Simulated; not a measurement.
Consider the formal exchange of groups at the Al–H bond: `[AlH2][Cl]` + `CC(N)N[SiH3]` → `[SiH3][NH][AlH][Cl]` + `CCN`.

Calculated with an electronic-structure code (gas phase, PBE0-D4/def2-TZVP geometries, no zero-point term in ΔE). CCSD(T)/CBS adds triple-zeta CCSD(T) − MP2 to the extrapolated MP2 energy (def2 sets, frozen cores). This one scheme is used for every species. DFT in def2-TZVPP. B3LYP here is the variant with VWN-RPA as its local correlation; programs differ in this. One conformer a species, not always the lowest.

```
       level  ΔE (eV)
       B3LYP    -1.63
HF/CBS(def2)    -1.64
```

**Question.** What does CCSD(T)/CBS give? (Best estimate.)

**Answer.** Computed: -1.62 eV. The listed levels differ from it by -0.01, -0.02 eV.

Largest T1 diagnostic among the species: 0.010.

The D4 term adds +0.04 eV with B3LYP and +0.02 eV with PBE0; it sums over pairs of atoms, weighted by their polarisabilities, and B3LYP, whose exchange is more repulsive, gets the larger term.

CCSD(T)/CBS has its own doubt, a few kJ/mol and more with outer-core shells, so smaller differences from it don't rank the levels.

Wall-clock times of runs on species here (4 to 15 atoms): PBE0-D4/def2-TZVPP single point (4 runs), 0.5 to 5.5 s each; CCSD(T)/def2-TZVPP single point (4 runs), 0.85 s to 18 min each. They ran on 2 to 4 threads of Arm Neoverse V1 (where recorded). Some hosts were shared with other jobs. The program was a development build.
